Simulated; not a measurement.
Molecular dynamics of BClFH2N

The input (input.yaml):

```yaml
crystal:
  periodic: [false, false, false]
  atoms:
    - { symbol: B, position_ang: [-0.211, 0.3906, -0.3413] }
    - { symbol: F, position_ang: [-1.1605, 0.0043, 0.994] }
    - { symbol: "N", position_ang: [0.725, -0.4837, 0.023] }
    - { symbol: H, position_ang: [-0.1527, -0.6643, 1.017] }
    - { symbol: Cl, position_ang: [-0.8113, 1.5539, -1.3752] }
    - { symbol: H, position_ang: [1.6105, -0.8008, -0.3174] }
magnetization:
  spin_polarized: true
basis:
  gaussian: { orbitals: cc-pVDZ }
hamiltonian:
  xc: b3lyp
  dispersion: d4
md:
  timestep: 0.5
  n_steps: 150
  ensemble: nve
  temperature: 100.0
  initial_velocities: maxwell_boltzmann
  seed: 95372
```

Launched with:

```bash
$ dft run input.yaml --threads 2 --pin off --max-ram 3072MiB --backend cpu --events-out ev --progress --plain --runs-dir out
```

It starts from a rough guess of a transition structure, not a stationary point.

Output, in part (step lines, the closing report, with atoms numbered from 0):

```
md step     0: t =     0.00 fs  T =   100.0 K  F+E_penalty+E_count = -17440.30088776 eV  E_kin = 0.051704 eV  conserved = -17440.24918376 eV  (29 SCF iters)
md step     1: t =     0.50 fs  T =   102.2 K  F+E_penalty+E_count = -17440.30204910 eV  E_kin = 0.052835 eV  conserved = -17440.24921426 eV  (26 SCF iters)
md step     2: t =     1.00 fs  T =   125.0 K  F+E_penalty+E_count = -17440.31384931 eV  E_kin = 0.064655 eV  conserved = -17440.24919443 eV  (27 SCF iters)
md step     3: t =     1.50 fs  T =   169.2 K  F+E_penalty+E_count = -17440.33661991 eV  E_kin = 0.087506 eV  conserved = -17440.24911404 eV  (34 SCF iters)
md step     4: t =     2.00 fs  T =   237.3 K  F+E_penalty+E_count = -17440.37165004 eV  E_kin = 0.122670 eV  conserved = -17440.24897994 eV  (33 SCF iters)
[... lines left out ...]
Total energy: -17441.97739200 eV, -640.9808465591 hartree
Atom 0 at    -0.349268     0.336435    -0.106909 Å, force    -0.358349    -2.168958     2.394930 eV/Å
Atom 1 at    -1.387602     0.063632     1.085655 Å, force     3.473837     1.127093    -3.952467 eV/Å
Atom 2 at     0.876764    -0.512239    -0.105295 Å, force    -5.002796     3.756264    -2.100402 eV/Å
Atom 3 at     1.219633    -0.930592     0.660303 Å, force     0.799461    -2.087942     4.159935 eV/Å
Atom 4 at    -0.745840     1.550886    -1.422013 Å, force     0.250069    -1.235297     1.378490 eV/Å
Atom 5 at     1.590290    -0.569339    -0.772745 Å, force     0.837778     0.608840    -1.880486 eV/Å
Dipole moment:     0.654418    -0.217341    -0.133331 e Å
```

The steps, from the saved trajectory:

```json
{"time (fs)": "0.0", "T (K)": "100", "potential energy less start (eV)": "0.000", "conserved less start (meV/atom)": "0.00"}
{"time (fs)": "2.5", "T (K)": "333", "potential energy less start (eV)": "-0.120", "conserved less start (meV/atom)": "0.06"}
{"time (fs)": "5.0", "T (K)": "1319", "potential energy less start (eV)": "-0.632", "conserved less start (meV/atom)": "-0.33"}
{"time (fs)": "7.5", "T (K)": "2139", "potential energy less start (eV)": "-1.050", "conserved less start (meV/atom)": "0.67"}
{"time (fs)": "10.0", "T (K)": "3768", "potential energy less start (eV)": "-1.902", "conserved less start (meV/atom)": "-1.01"}
{"time (fs)": "12.5", "T (K)": "3736", "potential energy less start (eV)": "-1.880", "conserved less start (meV/atom)": "-0.03"}
{"time (fs)": "15.0", "T (K)": "4741", "potential energy less start (eV)": "-2.408", "conserved less start (meV/atom)": "-1.42"}
{"time (fs)": "17.5", "T (K)": "2843", "potential energy less start (eV)": "-1.412", "conserved less start (meV/atom)": "1.10"}
{"time (fs)": "20.0", "T (K)": "3167", "potential energy less start (eV)": "-1.590", "conserved less start (meV/atom)": "-0.78"}
{"time (fs)": "22.5", "T (K)": "3633", "potential energy less start (eV)": "-1.828", "conserved less start (meV/atom)": "-0.31"}
{"time (fs)": "25.0", "T (K)": "4517", "potential energy less start (eV)": "-2.295", "conserved less start (meV/atom)": "-1.78"}
{"time (fs)": "27.5", "T (K)": "2596", "potential energy less start (eV)": "-1.286", "conserved less start (meV/atom)": "0.72"}
{"time (fs)": "30.0", "T (K)": "2334", "potential energy less start (eV)": "-1.157", "conserved less start (meV/atom)": "-0.32"}
{"time (fs)": "32.5", "T (K)": "2360", "potential energy less start (eV)": "-1.168", "conserved less start (meV/atom)": "0.08"}
{"time (fs)": "35.0", "T (K)": "3685", "potential energy less start (eV)": "-1.865", "conserved less start (meV/atom)": "-1.88"}
{"time (fs)": "37.5", "T (K)": "3428", "potential energy less start (eV)": "-1.727", "conserved less start (meV/atom)": "-1.15"}
{"time (fs)": "40.0", "T (K)": "2791", "potential energy less start (eV)": "-1.393", "conserved less start (meV/atom)": "-0.24"}
{"time (fs)": "42.5", "T (K)": "2074", "potential energy less start (eV)": "-1.021", "conserved less start (meV/atom)": "0.03"}
{"time (fs)": "45.0", "T (K)": "2063", "potential energy less start (eV)": "-1.023", "conserved less start (meV/atom)": "-1.36"}
{"time (fs)": "47.5", "T (K)": "2321", "potential energy less start (eV)": "-1.156", "conserved less start (meV/atom)": "-1.28"}
{"time (fs)": "50.0", "T (K)": "3015", "potential energy less start (eV)": "-1.508", "conserved less start (meV/atom)": "-0.20"}
{"time (fs)": "52.5", "T (K)": "3944", "potential energy less start (eV)": "-1.992", "conserved less start (meV/atom)": "-0.76"}
{"time (fs)": "55.0", "T (K)": "2920", "potential energy less start (eV)": "-1.468", "conserved less start (meV/atom)": "-1.61"}
{"time (fs)": "57.5", "T (K)": "1748", "potential energy less start (eV)": "-0.856", "conserved less start (meV/atom)": "-0.66"}
{"time (fs)": "60.0", "T (K)": "3597", "potential energy less start (eV)": "-1.815", "conserved less start (meV/atom)": "-1.07"}
{"time (fs)": "62.5", "T (K)": "4062", "potential energy less start (eV)": "-2.054", "conserved less start (meV/atom)": "-0.98"}
{"time (fs)": "65.0", "T (K)": "3007", "potential energy less start (eV)": "-1.500", "conserved less start (meV/atom)": "0.47"}
{"time (fs)": "67.5", "T (K)": "4087", "potential energy less start (eV)": "-2.069", "conserved less start (meV/atom)": "-1.22"}
{"time (fs)": "70.0", "T (K)": "3813", "potential energy less start (eV)": "-1.920", "conserved less start (meV/atom)": "-0.13"}
{"time (fs)": "72.5", "T (K)": "3918", "potential energy less start (eV)": "-1.979", "conserved less start (meV/atom)": "-0.79"}
{"time (fs)": "75.0", "T (K)": "3340", "potential energy less start (eV)": "-1.676", "conserved less start (meV/atom)": "-0.14"}
```

The run went to its last step. The conserved energy stayed within 2.5 meV per atom of its start (net change -0.14 meV per atom), so the integration is sound. The system heated up, since it started high on the potential surface and ran downhill. A run of 0.075 ps of so small a system gives no equilibrium averages. The orbitals stay closed-shell, which can raise the energy where a bond breaks towards radicals; this wasn't checked here.

The step under study would form F2–H4 and break B1–F2, N3–H4. These pairs go: F2–H4 1.21 → 2.82 Å, B1–F2 1.68 → 1.60 Å, N3–H4 1.34 → 0.94 Å. In the last frame they stand as before the step (other bonds may differ from the relaxed reactants and products). It ends as one piece, BClFH2N. Pairs count as bonded within 1.25 times the sum of covalent radii (0.12 Å more for H–H).

Last frame:

```xyz
6
Properties=species:S:1:pos:R:3
B -0.349 0.336 -0.107
F -1.388 0.064 1.086
N 0.877 -0.512 -0.105
H 1.220 -0.931 0.660
Cl -0.746 1.551 -1.422
H 1.590 -0.569 -0.773
```

Run time: 8.7 min on 2 threads of Arm Neoverse N1 (shared host), peak memory 0.16 GiB.
